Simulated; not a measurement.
Program: an electronic-structure code. Geometries: PBE0-D4/def2-TZVP. ΔE: electronic, gas phase. CCSD(T)/CBS is the MP2 limit (def2-TZVPP, def2-QZVPP) plus CCSD(T) − MP2 in def2-TZVPP, frozen cores. This one scheme is used for every species. Functionals use def2-TZVPP. B3LYP here is the variant with VWN-RPA as its local correlation; programs differ in this. One conformer a species, not always the lowest.

Reaction (formal exchange of groups at the Si–H bond): `C[SiH](O)F` + `[OH][AlH][OH]` → `C[Si](O)(F)[AlH][OH]` + H₂O

`C[SiH](O)F`:

Z-matrix (Å, degrees):
```
C
Si 1 1.851
H 1 1.093 2 110.5
H 1 1.093 2 110.6 3 -119.8
H 1 1.093 2 111.4 3 119.7
O 2 1.634 1 113.2 3 179.7
F 2 1.601 1 107.2 3 -59.2
H 2 1.477 1 113.7 3 59.6
H 6 0.958 2 119.0 1 51.4
```

`[OH][AlH][OH]`:

Z-matrix (Å, degrees):
```
Al
O 1 1.692
O 1 1.692 2 124.1
H 1 1.565 2 117.9 3 -180.0
H 2 0.954 1 126.5 3 0.0
H 3 0.954 1 126.6 2 0.0
```

`C[Si](O)(F)[AlH][OH]`:

```xyz
12

C     1.627    0.174    1.011
Si    0.231    0.437   -0.194
O     0.806    0.561   -1.734
F    -0.426    1.856    0.220
Al   -1.581   -1.239   -0.321
O    -3.189   -0.694   -0.255
H     1.256    0.140    2.039
H     2.353    0.991    0.948
H     2.148   -0.764    0.805
H     1.577    1.110   -1.894
H    -1.393   -2.805   -0.452
H    -3.411    0.232   -0.172
```

H₂O:

```xyz
3

O     0.354    0.147    0.066
H     0.137   -0.666   -0.395
H    -0.491    0.519    0.328
```

Is it downhill or uphill in electronic energy at CCSD(T)/CBS, and by how much? (Estimate.)

Computed: Uphill: ΔE = +155.2 kJ/mol.

What do these levels give: PBE-D4, ωB97X-V, B2PLYP, PBE, B3LYP, HF/def2-TZVPP, SCS-MP2/def2-TZVPP, MP2/def2-QZVPP, SCS-MP2/def2-QZVPP, HF/CBS(def2), MP2/CBS(def2), CCSD/CBS(def2)? (An estimate is asked.)

The program gave: PBE-D4 133.3, ωB97X-V 154.1, B2PLYP 165.0, PBE 137.6, B3LYP 161.2, HF/def2-TZVPP 176.5, SCS-MP2/def2-TZVPP 168.4, MP2/def2-QZVPP 166.4, SCS-MP2/def2-QZVPP 167.5, HF/CBS(def2) 177.7, MP2/CBS(def2) 165.0, CCSD/CBS(def2) 158.2 kJ/mol.

Largest T1 diagnostic among the species: 0.013.

In def2-TZVPP, CCSD(T) changes the Hartree–Fock value by −18.9 kJ/mol (the triples alone add −2.9 kJ/mol) and MP2 changes it by −9.1 kJ/mol. The D4 term adds −6.8 kJ/mol with B3LYP and −4.1 kJ/mol with PBE0; it sums over pairs of atoms, weighted by their polarisabilities, and B3LYP, whose exchange is more repulsive, gets the larger term.

Wall-clock times of runs on species here (3 to 12 atoms): PBE0-D4/def2-TZVPP single point (4 runs), 0.2 to 2.5 s each on 2 to 4 threads, plus one NVIDIA H100 GPU for one of the runs; wB97X-V/def2-TZVPP single point (4 runs), 0.5 to 6.5 s each on 2 to 4 threads, plus one NVIDIA H100 GPU for one of the runs; PBE0-D4/def2-TZVP vibrational analysis (3 runs), 0.8 s to 1.8 min each on 2 to 4 threads; CCSD(T)/def2-QZVPP single point (2 runs), 1.4 to 23 s each on 2 to 4 threads. They ran on AMD EPYC 7R13 or Intel Xeon 6975P-C (where recorded). Some hosts and some GPUs were shared, so the times are rough. The program was a development build.
